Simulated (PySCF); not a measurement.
## Diatomics of Sr with the halogens

MP2 with double-zeta basis sets in PySCF, for the lowest determinant that a PBE0 search found; no spin–orbit coupling. De refers to high-spin ground-configuration atoms.

| M | basis | reference, frozen orbitals | state (unpaired electrons) | Re (Å) | ωe (cm⁻¹) | De (eV) |
| --- | --- | --- | --- | --- | --- | --- |
| F | def2-SVP | UHF, 1 | doublet (σ ↑) | 2.118 | 523 | 5.23 |
| Br | def2-SVP | UHF, 9 | doublet (σ ↑) | 2.791 | 219 | 3.64 |
| I | def2-SVP | UHF, 4 | doublet (σ ↑) | 3.035 | 171 | 2.97 |
| At | def2-SVP | UHF, 4 | doublet (σ ↑) | 3.128 | 149 | 2.74 |

Question: The row for M = Cl is missing. Estimate Re, ωe and De as the mean of the rows for F and Br, and compare with the calculation.

Answer: The means are 2.454 Å, 371 cm⁻¹ and 4.44 eV. UHF-MP2 in def2-SVP gives SrCl as a doublet (σ ↑) with Re = 2.619 Å, ωe = 315 cm⁻¹, De = 3.97 eV, so the estimate is off by -16.5 pm, +18 % and +0.47 eV.

Correlated steps freeze the inner cores (1 to 9 orbitals); shallow outer-core shells are correlated. Correlated levels converge slowly with the basis: in double zeta they bind strong bonds too weakly, by up to about 1 eV, and carry superposition errors of some tenths. These are scalar-relativistic numbers at best; spin–orbit coupling would shift them, the dissociation energy most. States were picked by a PBE0 search and need not be the measured ground states.
